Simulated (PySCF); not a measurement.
## ²⁹Si chemical shifts

PySCF calculation with GFN2-xTB geometry and shieldings: GIAO PBE0/pcSseg-1; single conformer, no solvent model, non-relativistic Hamiltonian, averaged over atoms made equivalent by symmetry, fast rotation or ring inversion.

Shieldings were converted by a linear fit to measured shifts: ²⁹Si: δ = 279.94 − 0.822σ (rms 8.9 ppm, 72 shifts, 25.8 ppm with the 6 outliers that the fit left out vs TMS, solution or neat liquid). A few per cent of atoms miss by over 2 rms, more outside the fitted compound classes.

(1) Give the ²⁹Si shifts of `C#C[Si@H]1C=C(CO)[SiH2]O1`, `CC#C[C@@](C)(C=O)[C@H](C)[SiH3]`.

(2) Match the shifts -13.8, -45.2, -62.6, -71.8 ppm to `O=C(/C=C/C1CC1)CC[SiH3]`, `C[Si@@H](CC#N)C(C)(C)C`, `CCOC1=C[SiH2][C@H]2C[C@@H]1C2`, `C=C1CN([SiH3])C1=C`.

Answers

(1) 
```tsv
compound	environment	δ (ppm)
[CH:1]#[C:2][Si@H:3]1[CH:4]=[C:5]([CH2:6][OH:7])[SiH2:8][O:9]1	Si8: silicon bonded to C, O, 2 H, in a 5-membered ring	-20.7
[CH:1]#[C:2][Si@H:3]1[CH:4]=[C:5]([CH2:6][OH:7])[SiH2:8][O:9]1	Si3: silicon bonded to 2 C, O, H, in a 5-membered ring	-27.2
CC#C[C@@](C)(C=O)[C@H](C)[SiH3]	silicon bonded to C, 3 H	-64.5
```

(2) -13.8: C[Si@@H](CC#N)C(C)(C)C (silicon bonded to 3 C, H); -45.2: CCOC1=C[SiH2][C@H]2C[C@@H]1C2 (silicon bonded to 2 C, 2 H, in a 6-membered ring); -62.6: C=C1CN([SiH3])C1=C (silicon bonded to N, 3 H); -71.8: O=C(/C=C/C1CC1)CC[SiH3] (silicon bonded to C, 3 H).

Timing: 6 timed runs behind this (PBE0/pcSseg-1 NMR shielding; inputs of 16 to 24 atoms) took 38 s to 3.6 min of wall time each (median 80 s), on one thread of various Arm Neoverse and Intel Xeon processors. The hosts were shared with other jobs, which can slow a run.
